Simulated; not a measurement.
The structure below was handed to an optimiser as a first guess. Ge2H10Si2 (intended: SMILES [SiH3][GeH]([SiH3])[GeH3]), positions of Si1 and Ge2 exchanged.

```xyz
14

Si    -0.2151     0.0717    -0.6372
Ge    -0.1480     2.1563     0.3593
Si    -1.7165    -1.2651     0.5038
Ge     1.9587    -0.9205    -0.5326
H     -1.4853     2.7650     0.3067
H      0.8135     3.0081    -0.3561
H      0.2715     2.0093     1.7608
H     -0.6565     0.2116    -2.1162
H     -3.0522    -0.6528     0.4510
H     -1.7557    -2.5962    -0.1194
H     -1.2865    -1.3892     1.9043
H      2.3865    -1.0539     0.9511
H      2.9708    -0.0206    -1.2864
H      1.9149    -2.3238    -1.1891
```
Charge 0, spin multiplicity 1.

Task: What does the optimisation end at, by B3LYP (VWN5)/def2-TZVP, restricted as run?

Result: After 7 energy evaluations the energy has fallen by 24.47 kJ/mol and it keeps the bonding that the shown geometry already has, which is not the intended one, SMILES [SiH3][SiH]([GeH3])[GeH3]. The end point (Cs): minimum.

Final geometry:
```xyz
14

Si    -0.2001     0.0398    -0.6011
Ge    -0.1463     2.2402     0.3603
Si    -1.7665    -1.3262     0.4993
Ge     1.9881    -0.9498    -0.5620
H     -1.5366     2.9029     0.2967
H      0.8530     3.1418    -0.3906
H      0.2852     2.1736     1.8383
H     -0.6115     0.1765    -2.0257
H     -3.1205    -0.7213     0.4381
H     -1.8183    -2.6705    -0.1276
H     -1.3844    -1.4844     1.9245
H      2.4815    -1.1125     0.8889
H      3.0020    -0.0678    -1.3168
H      1.9744    -2.3425    -1.2223
```

Another start of this set ends 31.00 kJ/mol lower at this level (the intended structure, SMILES [SiH3][GeH]([SiH3])[GeH3]; Cs). Bonds are judged by distance (1.2 times the sum of covalent radii, 1.32 for bridging hydrogen, 1.5 where pieces are held stiffly; atoms across a flat four-ring of two O, N, S or halogen bridges, and doubly bridged s-block atoms, are not joined).
